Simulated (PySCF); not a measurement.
## C5H9ClOSi2: full NMR table

| Property | Result |
| --- | --- |
| Formula | C5H9ClOSi2 |
| SMILES | [SiH3]OC1=C(Cl)C=C[SiH2]C1 |
| InChI | InChI=1S/C5H9ClOSi2/c6-4-1-2-9-3-5(4)7-8/h1-2H,3,9H2,8H3 |
| Point group of the computed structure | C1 |
| Degrees of unsaturation | 3 |
| Carbon signals | 5 |
| Proton signals | 5 |

Structure with atom numbers: `[SiH3:1][O:2][C:3]1=[C:4]([Cl:5])[CH:6]=[CH:7][SiH2:8][CH2:9]1`. Each H is labelled by its parent atom.

[PySCF 2.14: shielding tensors at PBE0/pcSseg-1 (GIAO); structure optimised with GFN2-xTB; in vacuum; rapidly exchanging positions averaged; one computed conformer; no relativistic terms]

Referencing at the same level of theory: TMS for $^{1}$H and $^{13}$C and $^{29}$Si; H2O for $^{17}$O.

| carbon | δC, type | δH (multiplicity) | HMBC from (2–3 bonds) | span of the C tensor (ppm) |
| --- | --- | --- | --- | --- |
| C3 | 156.3, C | – | H(C6), H(Si1), H(Si8), H(C9) | 169 |
| C4 | 118.1, C | – | H(C6), H(C7), H(C9) | 103 |
| C6 | 155.5, CH | 6.93 (d) | H(C7), H(Si8) | 219 |
| C7 | 114.5, CH | 5.61 (m) | H(C6), H(Si8), H(C9) | 211 |
| C9 | 17.1, CH2 | 2.03 (m) | H(C7), H(Si8) | 39 |

Other nuclei:
| atoms | nucleus | environment | δ (ppm) | σ (ppm) |
| --- | --- | --- | --- | --- |
| H(Si1) | $^{1}$H | hydrogen on a silicon bonded to O | 5.40 | 26.32 |
| H(Si8) | $^{1}$H | hydrogen on a silicon bonded to 2 C, in a 6-membered ring | 4.57 | 27.14 |
| Si1 | $^{29}$Si | silicon bonded to O, 3 H | -42.4 | 391.6 |
| Si8 | $^{29}$Si | silicon bonded to 2 C, 2 H, in a 6-membered ring | -56.1 | 405.3 |
| O2 | $^{17}$O | oxygen bonded to C, Si | 126.1 | 210.0 |

1. Carbon types of the structure: 2 × C, 2 × CH, 1 × CH2, leaving 5 H on heteroatoms.
2. δC 156.3: alkene carbon bearing oxygen; an sp2 carbon further deshielded by the attached heteroatom.
3. δC 155.5, 114.5: alkene CH; as expected for a trigonal carbon in a double bond.
4. δC 118.1: β carbon of an enol-ether or enamine type C=C.
5. δH 6.93, 5.61: hydrogen on an alkene CH; a vinylic proton, deshielded by the sp2 carbon and the C=C anisotropy.
6. δH 2.03: hydrogen on an allylic sp3 CH2 bonded to Si; allylic position.

Carbons that carry Cl, above all several Cl atoms, come out too deshielded, partly because spin–orbit coupling is missing. Shifts are as computed. Against solution values, carbons near 30 ppm lie about +3 ppm off and those near 130 ppm about +5 ppm; carbons on Cl a further +6 ppm. Of 1211 compounds with measured shifts, 218 miss one by over three times the rms of a fit or turn the order of signals round; such compounds aren't used in these exercises. Experimental scales use liquid or dissolved standards, which lie at an offset from isolated H2O (liquid H2O: subtract about 36 ppm). No couplings were computed; multiplicities are counted from neighbouring protons, with m where these are inequivalent, close in shift, in a saturated or five-membered ring or joined by F or P, and br s for small geminal =CH2 splittings.

Time and hardware: the PBE0/pcSseg-1 NMR shielding run behind this (18 atoms in its input) took 2.2 min of wall time on one thread of Intel Xeon at 2.5 GHz, with a peak memory of 1.1 GiB. The host was shared with other jobs.
